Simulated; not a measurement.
Input (RPA@PBE/cc-pVQZ):

Input:
```yaml
crystal:
  periodic: [false, false, false]
  atoms:
    - {symbol: C, position_ang: [2.87429158, -0.09777124, -0.01762495]}
    - {symbol: C, position_ang: [1.55537185, 0.14536893, -0.76216808]}
    - {symbol: C, position_ang: [0.54118306, 0.82024351, 0.05729378]}
    - {symbol: C, position_ang: [-0.63078803, 0.61580104, 0.59996590]}
    - {symbol: C, position_ang: [-1.45485384, -0.64998523, 0.47511705]}
    - {symbol: C, position_ang: [-2.79848975, -0.39985671, -0.21277309]}
    - {symbol: H, position_ang: [2.71181115, -0.72370971, 0.86076203]}
    - {symbol: H, position_ang: [3.59649693, -0.59577657, -0.66666423]}
    - {symbol: H, position_ang: [3.30791042, 0.84499405, 0.31804702]}
    - {symbol: H, position_ang: [1.74977805, 0.73746961, -1.66241771]}
    - {symbol: H, position_ang: [1.15162194, -0.81637549, -1.11550110]}
    - {symbol: H, position_ang: [-1.09239636, 1.41162060, 1.18493130]}
    - {symbol: H, position_ang: [-1.63140288, -1.05367150, 1.47763384]}
    - {symbol: H, position_ang: [-0.89003281, -1.40716125, -0.07229168]}
    - {symbol: H, position_ang: [-3.37945431, 0.35213461, 0.32568793]}
    - {symbol: H, position_ang: [-2.65123060, -0.03787354, -1.23178088]}
    - {symbol: H, position_ang: [-3.39339088, -1.31445265, -0.25727010]}
basis:
  gaussian:
    orbitals: cc-pVQZ
hamiltonian:
  xc: pbe
magnetization: {spin_polarized: true, initial_magnetization: 1}
correlation: {method: rpa, electrons: outside_noble_gas}
```

Output:

```
Functional definition: PBE
integrals: 7.62 GiB planned
3800 factors; integrals over basis functions are off by at most 9.7e-4 eV
0.80 GiB of the device are held for the grids
9.67 GiB of device memory are held for the factors and their scratch space
mean field: 10.46 GiB planned
mean field evaluation 1: about -6370.8703 eV, gradient 6.7e1 eV
mean field evaluation 2: about -6370.8644 eV, gradient 6.7e1 eV
mean field evaluation 4: about -6391.8413 eV, gradient 1.4e1 eV
mean field evaluation 8: about -6392.8035 eV, gradient 2.0e-1 eV
mean field evaluation 16: about -6392.8037 eV, gradient 6.5e-4 eV
mean field -6392.80367886 eV, -234.9312020000 hartree, gradient 7.3e-6 eV, S^2 0.756847; 0 other end points of the search recorded, 0 dependent functions left out
6 core orbitals not correlated
reference -6355.79382421 eV, -233.5711149280 hartree; 18, 17 occupied and 636, 637 virtual orbitals, 3800 factors
Total energy: -6404.96788810 eV, -235.3782284444 hartree
```

It need not be the lowest isomer of its formula.
